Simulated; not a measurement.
Calculated with an electronic-structure code (gas phase, PBE0-D4/def2-TZVP geometries, no zero-point term in ΔE). CCSD(T)/CBS is the MP2 limit (def2-TZVPP, def2-QZVPP) plus CCSD(T) − MP2 in def2-TZVPP, frozen cores. This one scheme is used for every species. Functionals use def2-TZVPP. def2 core potentials past Kr. For Zr outer-core shells are correlated without core-valence functions, which leaves a few kJ/mol of doubt a bond. Each species was taken in one conformer, which may not be the lowest.

`CC(C)(C)[NH][Zr]([F])([F])[F]` + `N=C=O` → `O=C=[N][Zr]([F])([F])[F]` + `CC(C)(C)N`  (ligand exchange at a Zr–N bond)

CCSD(T)/CBS gives -52.4 kJ/mol.

(1) Another level gave -55.3 kJ/mol. Which?
A. r2SCAN-D4/def2-TZVPP
B. BHLYP/def2-TZVPP
C. CAM-B3LYP/def2-TZVPP
D. RPA@PBE/def2-TZVPP

Largest T1 diagnostic among the species: 0.018.

Answers

(1) A. r2SCAN-D4 -55.3, BHLYP -71.0, CAM-B3LYP -64.3, RPA@PBE/def2-TZVPP -48.8 kJ/mol.

In def2-TZVPP, CCSD(T) changes the Hartree–Fock value by +34.9 kJ/mol (the triples alone add +4.6 kJ/mol) and MP2 changes it by +36.4 kJ/mol. The D4 term adds +10.7 kJ/mol with B3LYP and +6.4 kJ/mol with PBE0; it sums over pairs of atoms, weighted by their polarisabilities, and B3LYP, whose exchange is more repulsive, gets the larger term. From PBE to PBE0 (25 % exact exchange), in def2-TZVPP and without D4, ΔE moves by −4.4 kJ/mol.

B3LYP here is the variant with VWN-RPA as its local correlation; programs differ in this.

CCSD(T)/CBS has its own doubt, a few kJ/mol and more with outer-core shells, so smaller differences from it don't rank the levels.

Wall times of runs on species here (4 to 19 atoms): PBE0-D4/def2-TZVPP single point (4 runs), 1.1 to 12 s each on 2 to 5 threads, plus one NVIDIA H100 GPU for one of the runs; CCSD(T)/def2-TZVPP single point (4 runs), 3.2 s to 12 min each on 2 to 5 threads, plus one NVIDIA H100 GPU for one of the runs. They ran on AMD EPYC or AMD EPYC 7R13 (where recorded). Some hosts and some GPUs were shared with other jobs. The program was a development build.
